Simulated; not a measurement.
Problem. These are the eigenvalues of the occupied orbitals of an atom or ion with whole-number occupations (hartree). All-electron calculation, scalar-relativistic Kohn-Sham, PBEsol, spin-unpolarised, spherical densities, finite nucleus; Fermi nuclear charge, rms radius of each element as measured or else 0.836 A^(1/3) + 0.57 fm. Program: a radial shooting solver on a logarithmic mesh with Libxc functionals.

orbital  eigenvalue
1s        -6397.950
2s        -1280.070
2p        -986.7513
3s        -340.0362
3p        -261.3168
3d        -209.6537
4s        -95.55609
4p        -70.03788
4d        -50.36246
4f        -31.52835
5s        -24.39701
5p        -15.99597
5d         -8.97109
6s         -4.79722
6p         -2.66546
5f         -2.53028
6d         -1.03255
7s         -1.01729
6f         -0.23883

Which element is it, and in what charge state? The configuration may be excited.

Solution. Z = 108, hassium, charge +2: Hs2+ in [Rn] 5f14 6d4 7s1 6f1. The list shows which subshells hold electrons but not how many an open one holds; the 1s level, -6397.9 hartree, gives Z - s = 113.1 by -(Z - s)^2/2, which with screening and relativity narrows Z to a few neighbours, and the depths of the outer levels then fix element, charge and occupations together.

The calculation behind this needed 0.22 s (wall time) on one thread (processor not recorded).
